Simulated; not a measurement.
V(CH2)F3 (CH₂F₃V). Charge 0, multiplicity 1. Geometry r2SCAN-D4/def2-SVP; atoms count from 1.

Cartesian coordinates in Å:
```
V 0.0158 0.5221 -0.4780
C -0.1668 -0.8056 0.6732
H 0.1202 -1.8319 0.3981
H -0.4840 -0.6132 1.7094
F -1.0320 1.7646 0.0325
F -0.0845 -0.1595 -2.0362
F 1.6313 1.1235 -0.2990
```

The restricted singlet is unstable towards broken spin symmetry at other levels; at PBE0-D4/def2-TZVP this wasn't settled. The geometry of the singlet was relaxed on an unsound state (restricted singlet, unstable towards broken spin symmetry at other levels and untested here).

Q: Estimate the Mulliken populations from the PBE0/def2-TZVP orbitals of the program.

A: 
```json
{"atom": "V1", "charge (e)": "1.49", "d electrons": "3.09"}
{"atom": "C2", "charge (e)": "-0.55", "d electrons": "–"}
{"atom": "H3", "charge (e)": "0.17", "d electrons": "–"}
{"atom": "H4", "charge (e)": "0.17", "d electrons": "–"}
{"atom": "F5", "charge (e)": "-0.42", "d electrons": "–"}
{"atom": "F6", "charge (e)": "-0.42", "d electrons": "–"}
{"atom": "F7", "charge (e)": "-0.44", "d electrons": "–"}
```
Mulliken values and Mayer orders depend strongly on the basis.

Q: And the Mayer bond orders between bonded heavy atoms (over 0.3)?

A: V1–C2 1.87 (1.77 Å); V1–F5 0.94 (1.70 Å); V1–F6 0.94 (1.70 Å); V1–F7 0.87 (1.73 Å).
